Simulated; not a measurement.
Calculated with an electronic-structure code (gas phase, PBE0-D4/def2-TZVP geometries, no zero-point term in ΔE). CBS: MP2 limit from def2 TZ/QZ plus the TZ coupled-cluster correction, frozen cores. This one scheme is used for every species. Functionals use def2-TZVPP. B3LYP here is the variant with VWN-RPA as its local correlation; programs differ in this. HSE06 is defined as in plane-wave codes. Elements past krypton have def2 core potentials. For Ga, Te outer-core shells are correlated without core-valence functions, which leaves a few kJ/mol of doubt a bond. Scalar relativity is left out up to krypton.

Consider the formal exchange of groups at a Te–Ga bond: `[CH3][Ga]([CH3])[TeH]` + `BC` → `CB[TeH]` + `[CH3][GaH][CH3]`.

```json
{"level": "B3LYP-D4", "ΔE (kJ/mol)": "53.5", "difference from CCSD(T)/CBS": "2.1"}
{"level": "r2SCANh-D4", "ΔE (kJ/mol)": "49.5", "difference from CCSD(T)/CBS": "-1.9"}
{"level": "HSE06-D4", "ΔE (kJ/mol)": "49.2", "difference from CCSD(T)/CBS": "-2.2"}
{"level": "ωB97X-V", "ΔE (kJ/mol)": "50.3", "difference from CCSD(T)/CBS": "-1.1"}
{"level": "B2PLYP", "ΔE (kJ/mol)": "52.2", "difference from CCSD(T)/CBS": "0.8"}
{"level": "BLYP", "ΔE (kJ/mol)": "48.1", "difference from CCSD(T)/CBS": "-3.3"}
{"level": "r2SCANh", "ΔE (kJ/mol)": "48.9", "difference from CCSD(T)/CBS": "-2.5"}
{"level": "HSE06", "ΔE (kJ/mol)": "47.8", "difference from CCSD(T)/CBS": "-3.6"}
{"level": "CCSD/def2-SVP", "ΔE (kJ/mol)": "50.8", "difference from CCSD(T)/CBS": "-0.6"}
{"level": "MP2/def2-QZVPP", "ΔE (kJ/mol)": "53.9", "difference from CCSD(T)/CBS": "2.5"}
{"level": "CCSD(T)/CBS", "ΔE (kJ/mol)": "51.4", "difference from CCSD(T)/CBS": "0"}
```

Largest T1 diagnostic among the species: 0.013.

In def2-TZVPP, CCSD(T) changes the Hartree–Fock value by −18.3 kJ/mol (the triples alone add −2.7 kJ/mol) and MP2 changes it by −14.3 kJ/mol. Leaving LDA and LC-ωPBE aside and taking each functional with its dispersion term where it has one, the values, not all of them listed here, spread over 25.9 kJ/mol, from B97M-V to BHLYP-D4. LDA lies −7.2 kJ/mol from PBE without D4.

CCSD(T)/CBS has its own doubt, a few kJ/mol and more with outer-core shells, so smaller differences from it don't rank the levels.

Wall-clock times of runs on species here (7 to 11 atoms): PBE0-D4/def2-TZVPP single point (4 runs), 1.3 to 4.3 s each on 2 to 4 threads; HSE06-D4/def2-TZVPP single point, 2.6 s on 2 threads; B3LYP-D4/def2-TZVPP single point (4 runs), 2.4 to 6 s each on 2 to 4 threads; wB97X-V/def2-TZVPP single point (4 runs), 3.7 to 12 s each on 2 to 4 threads; MP2/def2-QZVPP single point (3 runs), 15 to 26 s each on 2 to 4 threads; PBE0-D4/def2-TZVP vibrational analysis (4 runs), 38 s to 2.9 min each on 2 to 4 threads. The processor was Intel Xeon 6975P-C (where recorded). Some hosts were shared with other jobs. The program was a development build.
